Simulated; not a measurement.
CH2AlNSe. The species carries charge 0 and has multiplicity 1. The bonds changed during the relaxation, so this is another structure than the one it started from.

```tsv
atom	x (Å)	y (Å)	z (Å)
N1	-0.777	-1.234	-0.999
C2	-0.112	-0.399	-0.552
Al3	0.813	1.043	0.588
Se4	-0.463	0.851	2.327
H5	-1.474	-1.935	-1.151
H6	2.013	1.674	-0.214
```

Q: What are the harmonic wavenumbers in cm⁻¹ at PBE0-D4/def2-TZVP (finite differences of forces, unscaled)? (Estimate.)

A: the program gave: 74, 240, 309, 380, 422, 428, 496, 539, 603, 1962, 2180, 3791.

Q: Is this a minimum?

A: Yes, all 12 modes are real.

Q: Give the ideal-gas thermochemistry at 298.15 K and 1 bar (rigid rotor, harmonic oscillator; point group Cs, symmetry number 1).

A: Zero-point energy 68.3 kJ/mol; H(298) − E = 86.6 kJ/mol; entropy 332.6 J/(mol·K), of which translation 169.9, rotation 113.8, vibration 48.9; G(298) − E = -12.6 kJ/mol. Modes under 100 cm⁻¹ are hindered rotations or soft bends, so the harmonic entropy is rough.

Q: And at 400, 500, 600, 800 and 1000 K?

A: 
```tsv
T (K)	H − E (kJ/mol)	S (J/mol/K)	G − E (kJ/mol)
400	96.0	359.9	-47.9
500	106.0	382.0	-85.0
600	116.3	400.8	-124.2
800	138.0	431.9	-207.6
1000	160.6	457.2	-296.6
```

Wall-clock times of runs on this molecule (6 atoms): PBE0-D4/def2-TZVP relaxation, 44 s; PBE0-D4/def2-TZVP vibrational analysis, 80 s. They ran on 2 threads of Arm Neoverse V2. The hosts were shared with other jobs. The program was a development build.
